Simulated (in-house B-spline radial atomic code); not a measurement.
## RPA and G0W0 on SCAN: Fr7+

Configuration [Xe] 4f14 5d10 6s2, mean-field start SCAN. Computed with an all-electron radial atomic-structure program (B-spline basis): all electrons, scalar-relativistic (spin-free one-electron X2C), finite nucleus, each spin shell either full or empty, empty states to l = 9 with an (l + 1/2)⁻⁴ tail; G0W0 by contour deformation at full frequency.

Without the two-electron picture change, the correlation of inner shells comes somewhat too large for so heavy an element.

Command:
```bash
python run_gw.py task.json out
```
Settings (radii: box in bohr, nucleus in fm):
```
Z                        87
electrons                80
configuration            [Xe] 4f14 5d10 6s2
hamiltonian              x2c
method                   scan,scan
lmax                     9
rms_radius               5.6951
spin_polarised           False
box_radius               8.41
intervals                65
ion_configuration        [Xe] 4f14 5d10 6s1
```

Run time, properties included: 12 s on 1 thread of Arm Neoverse V1 (shared host).

Energies (hartree):

```tsv
term	value
mean-field total	-24255.47586
Hartree-Fock functional on these orbitals	-24247.99929
direct second order	-8.2501
second-order exchange	2.0329
SOSEX correction	1.9252
```

Question: What is the RPA correlation energy, and what remains with SOSEX?

Answer: RPA gives -7.3317 hartree (-2.49 eV per electron); RPA + SOSEX gives -5.4065, and the second-order doubles -6.2172 hartree (no singles). SOSEX takes back 26 % of the RPA value.

Quasi-particle levels (eV):

```json
{"level": "6s", "occupied": "yes", "mean field": "-102.49", "Σx - vxc": "-3.62", "Σc": "?", "QP weight": "?", "G0W0": "?"}
{"level": "5d", "occupied": "yes", "mean field": "-139.36", "Σx - vxc": "-10.14", "Σc": "0.12", "QP weight": "0.904", "G0W0": "-149.39"}
{"level": "6p", "occupied": "no", "mean field": "-81.12", "Σx - vxc": "6.79", "Σc": "-1.83", "QP weight": "0.973", "G0W0": "-76.16"}
```

G0W0 = mean field + (Σx - vxc) + Σc, with Σc (partial-wave tail included) taken at the quasi-particle energy. Only the outer levels were computed. Levels of low weight are left out.

Question: Where does G0W0 put 6s?

Answer: At -108.95 eV, with Σc = -2.84 eV and a quasi-particle weight of 0.972. The tabulated removal energy is 106 ± 2.1 eV (NIST, tabulated theory); the calculation leaves out spin-orbit coupling, Breit and QED terms, and what these don't explain is the method's own error.

Question: What does it cost to remove one electron (to [Xe] 4f14 5d10 6s1) by differences of total energies, each species on its own start (correlation terms add to the Hartree-Fock functional)?

Answer: SCAN 108.33 eV, Hartree-Fock functional 105.73 eV, + RPA 108.81 eV, + RPA + SOSEX 108.16 eV, + second order 109.81 eV. Tabulated: 106 ± 2.1 eV (NIST, tabulated theory); the calculation leaves out spin-orbit coupling, Breit and QED terms, and what these don't explain is the method's own error.
